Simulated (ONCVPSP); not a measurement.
## Pseudopotential generation for Dy (Z = 66): ONCV, PBE, scalar-relativistic.

ONCVPSP 4.0.1 was run on this input:

```
# ATOM AND REFERENCE CONFIGURATION
# atsym  z   nc   nv     iexc    psfile
  Dy 66.00    9    4        4      upf
#
#   n    l    f
    1    0    2.00
    2    0    2.00
    2    1    6.00
    3    0    2.00
    3    1    6.00
    3    2   10.00
    4    0    2.00
    4    1    6.00
    4    2   10.00
    4    3   10.00
    5    0    2.00
    5    1    6.00
    6    0    2.00
#
# PSEUDOPOTENTIAL AND OPTIMIZATION
# lmax
    3
#
#   l,   rc,      ep,       ncon, nbas, qcut
    0    2.55    0.00    3    7    5.70
    1    2.35    0.00    4    6    5.10
    2    2.75    0.23    4    8    3.50
    3    1.30    0.00    4    9   13.00
#
# LOCAL POTENTIAL
# lloc, lpopt,  rc(5),   dvloc0
    4    1    0.95    2.00
#
# VANDERBILT-KLEINMAN-BYLANDER PROJECTORs
# l, nproj, debl
    0    2    1.80
    1    3    2.40
    2    2    0.60
    3    2    1.70
#
# MODEL CORE CHARGE
# icmod, fcfact, rcfact
    3    5.25    1.45
#
# LOG DERIVATIVE ANALYSIS
# epsh1, epsh2, depsh
   -3.00    5.00    0.02
#
# OUTPUT GRID
# rlmax, drl
    6.00    0.01
#
# TEST CONFIGURATIONS
# ncnf
    4
# nvcnf
#   n    l    f
    4
    4    3   10.00
    5    0    2.00
    5    1    6.00
    6    0    1.00
#
    4
    4    3   10.00
    5    0    2.00
    5    1    6.00
    6    0    0.00
#
    4
    4    3    9.00
    5    0    2.00
    5    1    6.00
    6    0    0.00
#
    5
    4    3   10.00
    5    0    2.00
    5    1    6.00
    6    0    1.00
    5    2    1.00
#
```

Command:

```bash
oncvpsp.x < Dy.dat > Dy.out
```

Output (shortened: citation, most of the input echo, consistency checks and plot data are left out):

```
ONCVPSP  (Optimized Norm-Conservinng Vanderbilt PSeudopotential)
scalar-relativistic version 4.0.1

sratom123: lschfb convergence ERROR n,l,iter=   4   3   4
```

The run stopped because the all-electron bound-state solver failed for one shell.

The run took about 0.05 s on one core of a shared server CPU.
